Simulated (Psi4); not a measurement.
CH₃, charge +1, singlet, at a GFN2-xTB geometry (a state made from the parent by changing its charge); Psi4 with HF/cc-pVDZ.

A correct input:

Input for Psi4:
```
memory 2 GB

molecule {
1 1
  C     0.00000000    0.00000000    0.00000000
  H    -0.02919909    1.10223453   -0.00753304
  H     0.96917603   -0.52580274    0.00772045
  H    -0.93997694   -0.57643180   -0.00018741
}

set basis cc-pvdz

energy('scf')
print_variables()
```

It converges to -39.23539 Eh.

Edit:
```diff
 molecule {
-1 1
+1 3
 set basis cc-pvdz
+set reference uhf
```

What happens when this is run?

The multiplicity was typed as 3. The run ends without an error, but with the wrong result: -39.05644 Eh against -39.23539 Eh for the correct input (112.3 kcal/mol).

Edit:
```diff
 set basis cc-pvdz
+set scf_type rijcosx
```

Predict the outcome of the edited job.

scf_type has a value that isn't offered. The program stops before any SCF cycle: `Fatal Error: RIJCOSX is not a valid choice`.

Edit:
```diff
 set basis cc-pvdz
+set docc [5, 1]
```

What does the program do after this edit?

docc doesn't fit the electrons and irreps. The program stops before any SCF cycle: `Fatal Error: Input DOCC array has the wrong dimensions`.

Edit:
```diff
-energy('scf')
+Energy('scf')
 print_variables()
```

What happens when this is run?

The driver's name is misspelt. The program stops before any SCF cycle: `NameError: name 'Energy' is not defined`.
